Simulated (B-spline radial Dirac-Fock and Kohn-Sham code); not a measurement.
Form factor and incoherent scattering function of Es⁺

System: einsteinium as Es⁺, configuration 1s2 2s2 2p6 3s2 3p6 3d10 4s2 4p6 4d10 4f14 5s2 5p6 5d10 5f11 6s2 6p6 6d1 (not the ground configuration).

Level of theory: relativistic Hartree-Fock (Dirac-Fock) wave functions, averaged over the configuration; a radial B-spline solver. f₀ is the Fourier transform of the spherical electron density, S the Waller-Hartree incoherent function, and s = sin θ/λ.

```
s (Å⁻¹)      f₀       S
      0  98.000   0.000
   0.05  96.821   1.405
    0.1  93.710   4.532
   0.15  89.445   8.024
    0.2  84.638  11.319
   0.25  79.722  14.306
    0.3  74.985  17.078
   0.35  70.587  19.713
    0.4  66.585  22.223
   0.45  62.972  24.596
    0.5  59.711  26.836
    0.6  54.068  30.993
    0.7  49.341  34.813
    0.8  45.313  38.335
    0.9  41.840  41.591
      1  38.809  44.622
    1.1  36.125  47.438
    1.2  33.709  50.024
    1.4  29.455  54.457
    1.6  25.782  58.022
    1.8  22.631  61.014
      2  20.017  63.673
    2.5  15.654  69.504
      3  13.301  74.390
    3.5  11.626  78.256
      4  10.074  81.196
      5   7.409  85.290
      6   5.775  88.101
```

f₀ starts at the number of electrons, 98, and has fallen to half at s ≈ 0.71 Å⁻¹. The sum of ⟨r²⟩ over the electrons is 66.43 bohr².

Values without a named source are computed, but for edge energies of neutral atoms, which are taken from tables.
